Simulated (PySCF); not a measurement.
Ligands exchanged one at a time, In CH3-N(CH3)2. Gas-phase values, no solvent. One relaxed conformer stands for each flexible species; it need not be the lowest. Strings in code marks are SMILES.

Level of theory: PySCF with ωB97X-D3(BJ)/def2-TZVP // B3LYP-D3(BJ)/def2-SVP. All candidates: neutral, multiplicity 1. Delta-SCF ions had no search for a lower state. Excitations are Tamm–Dancoff values on a coarser integration grid. The basis has no diffuse functions, so Rydberg states are missing or too high.

T1 excitation (TDA): 4.19 eV
vertical ionisation energy (Delta-SCF): 7.45 eV
HOMO: -7.84 eV

Name which member has these values.
(A) `C[N](C)[In]([N](C)C)[N](C)C`
(B) `C[N](C)[In]([CH3])[N](C)C` (C–N–In–N torsion 13°, N–In–N–C torsion 11°)
(C) `C[N](C)[In]([CH3])[CH3]` (C–N–In–C torsion 180°)
(D) `[CH3][In]([CH3])[CH3]`

B, `C[N](C)[In]([CH3])[N](C)C` (C–N–In–N torsion 13°, N–In–N–C torsion 11°). The others give `C[N](C)[In]([CH3])[CH3]` (C–N–In–C torsion 180°): 4.01 eV, 7.36 eV, -7.94 eV; `[CH3][In]([CH3])[CH3]`: 4.79 eV, 9.13 eV, -9.32 eV; `C[N](C)[In]([N](C)C)[N](C)C`: 3.77 eV, 7.56 eV, -8.05 eV
